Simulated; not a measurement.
Trial structure: SiH(Me)3 (intended: SMILES C[SiH](C)C), torsions set: C2-Si1-C3-H9 = 90 deg, C2-Si1-C4-H12 = 0 deg.

```xyz
14

Si     0.0607     0.2239     0.4643
C     -0.9231     1.3876    -0.6766
C      1.7723    -0.1185    -0.2922
C     -0.8883    -1.4130     0.6707
H      0.2313     0.8608     1.7847
H     -1.0806     0.9476    -1.6578
H     -1.9011     1.6126    -0.2604
H     -0.4042     2.3306    -0.8203
H      2.5050     0.6104     0.0415
H      2.1443    -1.1029    -0.0184
H      1.7390    -0.0747    -1.3768
H     -1.8197    -1.4094     0.1107
H     -1.1343    -1.5988     1.7120
H     -0.3011    -2.2564     0.3184
```
Charge 0, spin multiplicity 1.

Level of theory: PBE/def2-TZVP, restricted.

After 19 energy evaluations the energy has fallen by 3.11 kcal/mol and the intended bonds are there. The end point (C3v): minimum. The set torsions now read 59, -59°.

Final geometry:
```xyz
14

Si     0.0215     0.2104     0.4360
C     -0.8717     1.3777    -0.7461
C      1.7825    -0.1111    -0.1586
C     -0.9256    -1.4123     0.6029
H      0.0882     0.8632     1.7888
H     -0.9462     0.9401    -1.7534
H     -1.8925     1.5920    -0.3965
H     -0.3398     2.3365    -0.8347
H      2.3525     0.8266    -0.2365
H      2.3209    -0.7738     0.5350
H      1.7844    -0.5891    -1.1501
H     -1.9480    -1.2392     0.9701
H     -0.4266    -2.0922     1.3092
H     -0.9993    -1.9290    -0.3662
```

Bonds are judged by distance (1.2 times the sum of covalent radii, 1.32 for bridging hydrogen, 1.5 where pieces are held stiffly; atoms across a flat four-ring of two O, N, S or halogen bridges, and doubly bridged s-block atoms, are not joined).
